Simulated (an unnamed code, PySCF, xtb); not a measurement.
Process, species as SMILES: CC1=C(F)OC1 + 5 C (CH4) + O (H2O) → C=C (C2H4) + 2 CC (C2H6) + CF (CH3F) [fluoromethane] + 2 CO (CH4O) [methanol]
Geometries: B3LYP-D3(BJ)/def2-TZVP minima from the unnamed code, one conformer each, not searched for the lowest. Frequencies are from the unnamed code or PySCF.
Geometry of the first species:
```xyz
11

C      2.0730    -0.3381     0.2524
C      0.6025    -0.3348     0.0876
C     -0.3950     0.5299    -0.0761
F     -0.5644     1.8289    -0.1734
O     -1.4825    -0.2883    -0.1485
C     -0.4876    -1.3874     0.0291
H      2.3749    -0.7906     1.2015
H      2.4587     0.6817     0.2341
H      2.5705    -0.8960    -0.5463
H     -0.7114    -1.9295     0.9467
H     -0.5110    -2.0374    -0.8444
```
Charge 0, spin multiplicity 1.

Wanted: bond separation energy (enthalpy at 298 K, with B3LYP-D3(BJ) rigid-rotor harmonic-oscillator terms), in kcal/mol. Correlated levels leave the core frozen unless marked. Spin-orbit coupling is left out. No relativistic terms. Basis-set limits of correlation are two-point, X^-3; Hartree-Fock from the larger set. [CCSD(T)-MP2]/basis is that difference in the basis named.

```
level                                                     program  bond separation energy (kcal/mol)  minus last row
-------------------------------------------------  --------------  ---------------------------------  --------------
GFN1-xTB                                                      xtb                               10.5            -0.5
RI-HF/cc-pVQZ                                             unnamed                                1.9            -9.1
PBE-D4/def2-TZVPD                                 unnamed + dftd4                               16.6             5.6
BHLYP-D4/def2-TZVPD                               unnamed + dftd4                                6.4            -4.6
LC-wPBE-D4/def2-TZVPD                             unnamed + dftd4                               13.9             2.9
wB97M-V/def2-TZVPD                                        unnamed                               11.8             0.8
B2GP-PLYP-D4/def2-TZVPD                           unnamed + dftd4                               11.3             0.3
MP2/STO-3G                                                unnamed                               16.4             5.4
SCS-MP2/6-31G                                             unnamed                                3.0            -8.0
SCS-MP2/cc-pVTZ                                           unnamed                               12.5             1.5
SCS-MP2/cc-pwCVTZ                                         unnamed                               12.8             1.8
CCSD/cc-pVDZ                                              unnamed                               10.3            -0.7
CCSD(T)/STO-3G                                            unnamed                               12.2             1.2
RI-MP2/CBS(cc-pVTZ,cc-pVQZ)+[CCSD(T)-MP2]/cc-pVDZ         unnamed                               10.7            -0.3
RI-MP2/CBS(cc-pVTZ,cc-pVQZ)+[CCSD(T)-MP2]/cc-pVTZ         unnamed                               11.0             0.0
```
